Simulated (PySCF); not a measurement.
Run record: geometry optimisation, `[CH3][AlH-]([CH3])[AsH3+]`.

Computed with PBE0-D3(BJ)/def2-SVP geometry optimisation, gas phase (PySCF 2.14.0). Start geometry: GFN2-xTB. The input is one job of a driver script: a line of settings, then coordinates in Å.

Input:
```
{"job": {"xc": "PBE0", "basis": "def2-SVP", "d3": "d3bj", "grid": 1, "maxiter": 30, "shake": 0.01, "kind": "geom"}, "charge": 0, "multiplicity": 1}
C     -1.474140    -1.560290    -0.150910
Al    -0.580100     0.180230    -0.569430
C     -0.733140     1.921620     0.387660
As     1.930030    -0.390460     0.459020
H     -1.674700    -2.131670    -1.073890
H     -2.479400    -1.391680     0.311710
H     -0.912330    -2.186040     0.522990
H      0.170170     0.251510    -1.963410
H     -1.669010     2.456800     0.317570
H      0.055350     2.614910     0.039820
H     -0.546440     1.808290     1.484860
H      2.146000    -1.445190    -0.552680
H      3.157910    -0.744210     1.151200
H      2.602640     0.601090    -0.372270
```

Output:
```
step   0  E = -2559.61138541  max force = 0.023700
step   1  E = -2559.62104891  max force = 0.009661
step   2  E = -2559.62376072  max force = 0.010955
step   3  E = -2559.62700226  max force = 0.006350
step   4  E = -2559.62772238  max force = 0.005884
step   5  E = -2559.62873839  max force = 0.003367
step   6  E = -2559.62911728  max force = 0.002838
step   7  E = -2559.62932241  max force = 0.001638
step   8  E = -2559.62948705  max force = 0.001851
step   9  E = -2559.62955617  max force = 0.001581
... (7 lines left out)
step  17  E = -2559.63010496  max force = 0.002014
step  18  E = -2559.63052894  max force = 0.002062
step  19  E = -2559.63062045  max force = 0.001275
step  20  E = -2559.63066670  max force = 0.000685
step  21  E = -2559.63068928  max force = 0.000472
step  22  E = -2559.63071436  max force = 0.000570
step  23  E = -2559.63074929  max force = 0.001279
step  24  E = -2559.63077693  max force = 0.001381
step  25  E = -2559.63079763  max force = 0.000688
step  26  E = -2559.63080577  max force = 0.000270
optimisation converged
```

Energies in Eh; «max force» is the largest Cartesian gradient component in Eh/bohr.

Task: How much energy does the optimisation release, in kcal/mol?

Result: E(step 0) − E(last step) = 0.019420 Eh, which is 12.2 kcal/mol.

Task: Give the first gradient maximum in eV/Å.

Result: With 1 Eh/bohr = 51.422 eV/Å, 1.219 eV/Å.

Summary of the converged run: final energy -2559.63081 Eh after 26 steps; dipole 3.48 D.

Task: Where do the atoms end?

Result: 0.496 Å rms from the input after alignment:
```
atom  x, y, z in Å
C1    -1.5089   -1.3853   -0.1451
Al2   -0.5036    0.2293   -0.6796
C3    -0.6239    1.8707    0.4166
As4    1.9486   -0.5139    0.0648
H5    -1.1544   -2.3009   -0.6474
H6    -2.5728   -1.2708   -0.4195
H7    -1.4838   -1.5653    0.9429
H8    -0.0850    0.3860   -2.2252
H9    -1.5564    2.4130    0.1783
H10    0.2013    2.5781    0.2289
H11   -0.6503    1.6616    1.4994
H12    2.5970   -1.7395   -0.5384
H13    2.2912   -0.8179    1.5074
H14    3.0939    0.4397   -0.1905
```

On an Arm Neoverse N1 with one thread, shared host, this took 4.4 min of wall time and 0.54 GiB of memory at its peak.
Labels such as C1 count atoms from 1, the log's own numbers from 0.
